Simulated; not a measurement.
Consider the formal exchange of groups at a B–Cl bond: `CCB(S)Cl` + `CC1(O)C=C1` → `CCB(O)S` + `CC1(Cl)C=C1`.

Computed with an electronic-structure code on PBE0-D4/def2-TZVP structures; ΔE is electronic, products minus reactants. CBS: MP2 limit from def2 TZ/QZ plus the TZ coupled-cluster correction, frozen cores. Functionals use def2-TZVPP. Each species was taken in one conformer, which may not be the lowest.

`CCB(S)Cl`:

```xyz
11

C    -0.493   -1.203    0.754
C     0.045   -0.340   -0.383
B    -0.013    1.207   -0.160
S     1.191    2.374   -0.793
Cl   -1.356    1.936    0.721
H    -1.526   -0.944    0.992
H    -0.462   -2.262    0.493
H     0.095   -1.067    1.665
H    -0.551   -0.524   -1.290
H     1.063   -0.644   -0.645
H     2.008    1.467   -1.354
```

`CC1(O)C=C1`:

```xyz
11

C    -0.700    1.128   -0.455
C    -0.058   -0.191   -0.132
O    -0.557   -1.150   -1.038
C     0.339   -0.605    1.232
C     1.311   -0.333    0.409
H    -0.343    1.904    0.222
H    -1.786    1.053   -0.366
H    -0.470    1.420   -1.482
H    -0.146   -1.993   -0.831
H     0.034   -0.943    2.210
H     2.375   -0.289    0.231
```

`CCB(O)S`:

```xyz
12

C     1.159   -0.277   -1.133
C    -0.255   -0.002   -0.636
B    -0.400    0.133    0.922
O     0.700   -0.003    1.708
S    -2.008    0.468    1.727
H     1.844    0.520   -0.837
H     1.191   -0.360   -2.221
H     1.551   -1.206   -0.714
H    -0.649    0.914   -1.095
H    -0.938   -0.792   -0.974
H     0.542    0.091    2.650
H    -2.737    0.516    0.603
```

`CC1(Cl)C=C1`:

Z-matrix (Å, degrees):
```
C
C 1 1.502
H 1 1.092 2 109.7
H 1 1.092 2 110.7 3 -120.1
H 1 1.092 2 110.7 3 120.1
Cl 2 1.820 1 109.3 3 -180.0
C 2 1.466 1 125.4 3 32.9
C 2 1.466 1 125.4 3 -32.9
H 7 1.077 2 146.1 1 72.6
H 8 1.077 2 146.1 1 -72.6
```

```csv
species,PBE-D4 energy (Eh)
`CCB(S)Cl`,-962.70511
`CC1(O)C=C1`,-230.97582
`CCB(O)S`,-578.46942
`CC1(Cl)C=C1`,-615.23028
```

(1) Work out ΔE.

Largest T1 diagnostic among the species: 0.012.

Results:

(1) ΔE = (-578.46942) + (-615.23028) − (-962.70511) − (-230.97582) = -0.01877 Eh = -0.51 eV. CCSD(T)/CBS gives -0.54 eV.

At CCSD(T), def2-SVP lies +0.07 eV from the extrapolated value and def2-TZVPP +0.01 eV. In def2-TZVPP, CCSD(T) changes the Hartree–Fock value by +0.07 eV (the triples alone add +0.01 eV) and MP2 changes it by +0.05 eV. Leaving LDA and LC-ωPBE aside and taking each functional with its dispersion term where it has one, the values, not all of them listed here, spread over 0.06 eV, from BLYP-D4 to PBE-D4.

Wall-clock times of runs on species here (10 to 12 atoms): BLYP-D4/def2-TZVPP single point (4 runs), 1.6 to 2.3 s each; PBE-D4/def2-TZVPP single point (4 runs), 2 to 2.8 s each; PBE0-D4/def2-TZVPP single point (4 runs), 2.1 to 3.6 s each; CCSD(T)/def2-SVP single point (4 runs), 3.8 to 6 s each; CCSD(T)/def2-TZVPP single point (4 runs), 89 s to 3.1 min each; PBE0-D4/def2-TZVP vibrational analysis (4 runs), 1.8 to 3 min each. They ran on 4 threads of various AMD EPYC and Arm Neoverse processors. The hosts were shared with other jobs. The program was a development build.
